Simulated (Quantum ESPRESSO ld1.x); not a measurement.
All-electron atom: Es2+ in [Rn] 5f11 (the NIST ground configuration).

Calculated with ld1.x of Quantum ESPRESSO 7.5: scalar-relativistic Kohn-Sham, BLYP, spin-unpolarised, spherical densities, point nucleus.

Energy parts (eV):
total: -920608.0
kinetic: 1124782.5
electron-nucleus: -2368092.5
Hartree: 337438.3
exchange-correlation: -14736.3

Orbitals (lengths in bohr, moments of r in powers of bohr; <r^-3> diverges for s and p1/2; r(max) is where P^2 peaks):
\begin{tabular}{lrrrrrr}
orbital & occ. & eigenvalue (eV) & r(max) & <r^-3> & <1/r> & <r^2> \\ \hline
1s & 2 & -139402 & 0.007034 & - & 142.0 & 0.0002102 \\
2s & 2 & -26836.2 & 0.04287 & - & 33.45 & 0.003112 \\
2p & 6 & -21617.8 & 0.03756 & 65440 & 26.56 & 0.002917 \\
3s & 2 & -6940.20 & 0.1221 & - & 12.21 & 0.01999 \\
3p & 6 & -5517.94 & 0.1269 & 16350 & 10.31 & 0.02219 \\
3d & 10 & -4432.92 & 0.1042 & 1686 & 9.474 & 0.01861 \\
4s & 2 & -1851.10 & 0.2709 & - & 5.348 & 0.09083 \\
4p & 6 & -1388.68 & 0.2936 & 4467 & 4.593 & 0.1086 \\
4d & 10 & -975.485 & 0.2961 & 425.9 & 4.144 & 0.1175 \\
4f & 14 & -554.880 & 0.2536 & 97.98 & 3.805 & 0.1117 \\
5s & 2 & -434.093 & 0.5523 & - & 2.469 & 0.3722 \\
5p & 6 & -286.426 & 0.6187 & 1145 & 2.096 & 0.4813 \\
5d & 10 & -145.774 & 0.6906 & 91.29 & 1.758 & 0.6525 \\
5f & 11 & -18.8647 & 0.8474 & 10.50 & 1.176 & 1.631 \\
6s & 2 & -72.6468 & 1.161 & - & 1.041 & 1.817 \\
6p & 6 & -38.9155 & 1.419 & 168.0 & 0.7949 & 2.974 \\
\end{tabular}

The highest occupied level is 5f at -18.865 eV. The density falls to 0.001 e/bohr^3 at r = 3.55 bohr. For comparison, the ionisation energy in NIST's Atomic Spectra Database is 22.7 eV (semi-empirical). In exact Kohn-Sham theory the highest level is minus the ionisation energy, but local and semilocal functionals leave it too shallow, through self-interaction and a potential that decays too fast; potentials with the right tail come closer. Summed over all electrons, <r^2> = 53.53 bohr^2, which gives a Langevin (diamagnetic) susceptibility term of -42.4 x 10^-6 cm^3/mol.

Beside tabulated values, note that spin-unpolarised runs miss the spin-polarisation part of the exchange energy of open shells, and scalar-relativistic runs lack spin-orbit coupling.

Time and hardware: the calculation behind this took 0.84 s of wall time on one thread of Intel Xeon at 2.6 GHz. The host was shared with other jobs.
